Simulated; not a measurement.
A nucleus of charge 88.9 with 87 electrons, configuration [Rn] 7s1. Calculated with a radial shooting solver on a logarithmic mesh with Libxc functionals: scalar-relativistic Kohn-Sham, PBE, spin-polarised, spherical densities, finite nucleus; open shells are filled with parallel spins first (spin-orbit coupling, left out, can overturn this in heavy ions); Fermi nuclear charge, rms radius 5.7211 fm.

Normalised radial functions P(r) = r R(r), r in bohr:

r           5d up    6s up  6p down
0.002732   0.0003   0.1008   0.0089
0.003763   0.0007   0.1133   0.0148
0.005141   0.0016   0.1199   0.0238
0.007023   0.0035   0.1158   0.0376
0.009672   0.0081   0.0931   0.0583
0.01321    0.0177   0.0467   0.0856
0.0182     0.0381  -0.0272   0.1183
0.02486    0.0769  -0.1123   0.1456
0.03423    0.1474  -0.1757   0.1487
0.04677    0.2522  -0.1589   0.1009
0.06389    0.3751  -0.0266  -0.0113
0.08799    0.4485   0.1743  -0.1544
0.1202     0.3471   0.2517  -0.2075
0.1655    -0.0173   0.0394  -0.0575
0.2261    -0.4775  -0.2937   0.2090
0.3114    -0.6262  -0.2806   0.2761
0.4255    -0.1531   0.2013  -0.0450
0.5813     0.6611   0.5288  -0.4161
0.8005     1.1666   0.1100  -0.3019
1.094      1.0108  -0.6497   0.2873
1.506      0.5246  -0.9545   0.7916
2.057      0.1684  -0.6610   0.7882
2.833      0.0286  -0.2469   0.4400
3.871      0.0024  -0.0498   0.1460
5.288      0.0001  -0.0045   0.0250
7.282      0.0000  -0.0001   0.0017
9.949      0.0000  0.0000   0.0000

5d up: eigenvalue -92.288 eV, 2 radial nodes at r = 0.164, 0.453 bohr, <r> = 0.964 bohr, 90 % of the charge inside 1.41 bohr. 6s up: eigenvalue -53.090 eV, 5 radial nodes at r = 0.0164, 0.0668, 0.172, 0.380, 0.838 bohr, <r> = 1.60 bohr, 90 % of the charge inside 2.28 bohr. 6p down: eigenvalue -32.492 eV, 4 radial nodes at r = 0.0623, 0.177, 0.412, 0.953 bohr, <r> = 1.95 bohr, 90 % of the charge inside 2.80 bohr.

Time and hardware: the run behind this took 0.34 s on one thread (processor not recorded).
